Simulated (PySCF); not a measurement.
# Simulated absorption spectrum

(F3Sn)2CH2, CH2F6Sn2.
Cartesian coordinates in Å at the PBE0-D3(BJ)/def2-SVP level; atoms count from 1:
```xyz
11
CH2F6Sn2 angstrom
Sn    -0.7114    1.0225   -0.9337
F     -2.3246    1.3416    0.0438
F     -1.3754    1.0067   -2.7407
F      0.5435    2.4631   -1.0296
C      0.1235   -0.9453   -0.6281
Sn     0.7958   -0.7837    1.3610
F     -0.0656   -1.6667    2.8179
F      0.1640    1.0841    1.3965
F      2.6517   -0.7655    1.8092
H      0.9512   -1.1286   -1.3275
H     -0.6547   -1.7135   -0.7380
```

Computed with TDDFT CAM-B3LYP/def2-SVPD, vertical, gas phase, core orbitals frozen in the response, def2 core potentials past Kr (PySCF). Spin–orbit coupling is left out.

Broadening: Gaussians 0.5 eV wide at half height, area fixed by f = 4.319×10⁻⁹ ∫ε dν̃. The width is an assumption, not a result. The curve ends short of the highest state used, and states not computed would add to its high-energy end.

```
λ (nm)  ε (L mol⁻¹ cm⁻¹)
 176.6              5638
 178.3              4301
 180.0              3199
 181.7              2415
 183.4              2056
 185.1              2230
 186.8              3021
 188.5              4459
 190.2              6477
 191.9              8879
 193.6             11351
 195.4             13624
 197.1             15073
 198.8             15610
 200.5             15177
 202.2             13898
 203.9             12021
 205.6              9850
 207.3              7667
 209.0              5683
 210.7              4021
 212.4              2723
 214.1              1768
 215.8              1103
 217.5               663
 219.3               372
 221.0               208
 222.7               113
 224.4                59
 226.1                30
```

Question: Locate the maxima and give the states behind the curve.

Answer: 199 nm (6.23 eV), ε about 16000, made up of S1 (100%) (ε in L mol⁻¹ cm⁻¹; maxima over ε = 5, shares over 10%). At its high-energy end, 7.02 eV, the curve is still rising (ε about 5600, from S2 and S4). The states used: S1 6.23 eV (f 0.289); S2 7.08 eV (f 0.070); S3 7.17 eV (f 0.0023); S4 7.34 eV (f 0.065); S5 7.39 eV (f 0.0056); S6 7.43 eV (f 0.0040); S7 7.49 eV (f 0.085); S8 7.50 eV (f 0.020); S9 7.57 eV (f 0.089); S10 7.62 eV (f 0.046).

Question: What would ε be at 6.23 eV, the highest of these maxima, with half the width (0.25 eV)?

Answer: About 31200 L mol⁻¹ cm⁻¹ against 15600, a factor of about 2.00; a lone state at its own centre would give exactly 2.

Question: Coming from long wavelengths, where does ε first pass 100 L mol⁻¹ cm⁻¹?

Answer: At about 223 nm (5.56 eV), 0.67 eV below S1.

Question: On this curve, what absorbance would a 10⁻⁴ mol/L sample give at 193 nm over a 1 cm path?

Answer: 193 nm is 6.424 eV, where ε is about 10000 L mol⁻¹ cm⁻¹, so A = ε c l ≈ 1 (Beer–Lambert, with the gas-phase spectrum and the assumed width).

All these states lie below the vertical ionisation energy of 12.74 eV (ΔSCF).

Timing: the TDDFT CAM-B3LYP/def2-SVPD run behind this (11 atoms in its input) took 4.1 min of wall time on one thread of AMD EPYC 9B45, with a peak memory of 1.6 GiB. The host was shared with other jobs, which can slow a run.
